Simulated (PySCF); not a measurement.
- PBE0/pcSseg-1 with gauge-including orbitals
- GFN2-xTB geometry
- program: PySCF 2.14.0 with density-fitted response routines
- equivalent nuclei averaged, single conformer, non-relativistic, no solvent model

References, each an isolated molecule treated in the same way: TMS for ¹H (σ = 31.72 ppm), ¹³C (σ = 186.93 ppm). Shifts are as computed. Against solution values, carbons near 30 ppm lie about +3 ppm off and those near 130 ppm about +5 ppm; carbons on Cl a further +6 ppm. Of 1309 compounds with measured shifts, 239 miss one by over three times the rms of a fit or turn the order of signals round; such compounds aren't used in these exercises. Carbons bonded to Cl come out too deshielded.

Problem. Order these molecules by the shift of their most shielded carbon, lowest δ first.
A. CC[Si](F)(C=O)C=O
B. C[C@@H]1[C@H]2C[SiH2][C@]1(C)C2
C. C=COC(=O)COC(F)F
D. C=C(Cl)C#C[Si@@H](F)/C=C\C

Solution. A (5.5 ppm, methyl carbon), B (12.5 ppm, methyl carbon), D (25.7 ppm, allylic methyl carbon), C (66.4 ppm, sp3 CH2 bonded to O, α to a carbonyl).

Problem. Order these molecules by the shift of their most shielded carbon-bound hydrogen, lowest δ first.
A. C[C@@H]1[C@H]2C[SiH2][C@]1(C)C2
B. C=C(Cl)C#C[Si@@H](F)/C=C\C
C. C=COC(=O)COC(F)F

Solution. A (1.13 ppm, hydrogen on an sp3 CH2 in a ring), B (2.03 ppm, hydrogen on an allylic methyl carbon), C (4.70 ppm, hydrogen on an sp3 CH2 bonded to O, α to a carbonyl).

Problem. How many ¹³C and ¹H signals does each give (equivalence by symmetry and fast rotation, but not about amide C–N or C=N bonds)? `C=COC(=O)COC(F)F`, `C[C@@H]1[C@H]2C[SiH2][C@]1(C)C2`, `CC[Si](F)(C=O)C=O`, `C=C(Cl)C#C[Si@@H](F)/C=C\C`, `C#C[Si@]1(F)CCC=C(Cl)C1`

Solution. C=COC(=O)COC(F)F: 5 C, 5 H; C[C@@H]1[C@H]2C[SiH2][C@]1(C)C2: 7 C, 10 H; CC[Si](F)(C=O)C=O: 3 C, 3 H; C=C(Cl)C#C[Si@@H](F)/C=C\C: 7 C, 6 H; C#C[Si@]1(F)CCC=C(Cl)C1: 7 C, 8 H.

Time and hardware: 5 timed runs behind this (PBE0/pcSseg-1 NMR shielding; inputs of 15 to 22 atoms) took 31 to 92 s of wall time each (median 76 s), on one thread of Arm Neoverse N1 or Arm Neoverse V2. The hosts were shared with other jobs, which can slow a run.
